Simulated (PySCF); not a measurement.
# Orbital energies and ionisation energy

Compound: 1,1-difluorotetramethylcyclopropane, C7H12F2.
Z-matrix (Å and degrees, PBE0-D3(BJ)/def2-SVP geometry), rows numbered from 1:
```
C 
C   1  1.5111
C   2  1.5112  1  113.36
C   2  1.5625  1  118.82  3   146.77
C   4  1.5112  2  118.76  1     0.05
C   4  1.5113  2  118.78  1  -144.91
C   4  1.4871  2   58.31  1   107.60
F   7  1.3433  2  119.55  4  -110.52
F   7  1.3434  2  119.60  4   110.54
H   1  1.1017  2  110.61  3   -67.65
H   1  1.0964  2  112.90  3   170.87
H   1  1.1012  2  109.97  3    51.10
H   3  1.1017  2  110.66  1    67.79
H   3  1.1012  2  109.93  1   -50.98
H   3  1.0964  2  112.87  1  -170.69
H   5  1.1013  4  109.93  2   162.36
H   5  1.1016  4  110.65  2   -78.87
H   5  1.0965  4  112.87  2    42.69
H   6  1.0965  4  112.86  2   -42.93
H   6  1.1016  4  110.70  2    78.66
H   6  1.1013  4  109.91  2  -162.54
```

Level: B3LYP/def2-SVPD (PySCF). Frontier orbitals with their largest atomic shares (Löwdin; up to four atoms above 4 %):

```tsv
orbital	ε (eV)	main atoms
HOMO−3	-10.35	C6 12 %, C5 12 %, C3 12 %, C1 12 %
HOMO−2	-9.40	C3 13 %, C1 13 %, C5 13 %, C6 13 %
HOMO−1	-7.70	C4 25 %, C2 25 %, C6 5 %, C5 5 %
HOMO	-7.54	?
LUMO	0.16	C1 9 %, C5 9 %, C6 9 %, C3 9 %
LUMO+1	0.94	C6 7 %, C1 7 %, C3 7 %, C5 7 %
LUMO+2	0.99	H16 9 %, H14 9 %, H21 9 %, H12 9 %
```

Q: What vertical ionisation energy does ΔSCF give, and how far is −ε(HOMO) from it?

A: ΔSCF: 9.66 eV (932 kJ/mol; threshold wavelength 128 nm); ⟨S²⟩ of the doublet left behind is 0.752, against 0.75 for a pure doublet. −ε(HOMO) is 7.54 eV, 2.12 eV below it. For the exact functional −ε(HOMO) would equal the first vertical ionisation energy; B3LYP (global hybrid, 20 % exact exchange) falls short of its own ΔSCF value by 22 %.

Q: On which atoms does the HOMO lie?

A: C7 (CF2 carbon) 25 %, C2 (three-membered-ring carbon) 14 %, C4 (three-membered-ring carbon) 14 %, F9 (fluorine of a CF2 group) 12 %, so no atom holds as much as 40 %. The HOMO−1 lies 0.16 eV lower.

Q: What kinetic energy would electrons from this vertical process carry with 118.2 nm light (10.49 eV)?

A: 10.49 − 9.66 = 0.83 eV.

Q: How many of the 10 lowest singlet excitations (vertical TDDFT, same level) lie below the ionisation energy?

A: All 10; they run from 6.87 to 8.54 eV.

Q: What total energies stand behind the ΔSCF value?

A: E(N) = -473.31324 Eh and E(N − 1) = -472.95807 Eh at the same geometry, 0.35517 Eh apart.

Isolated species at its PBE0-D3(BJ)/def2-SVP geometry, gas phase.

The TDDFT B3LYP/def2-SVPD run behind this (21 atoms in its input) took 5 min of wall time on one thread (processor not recorded).
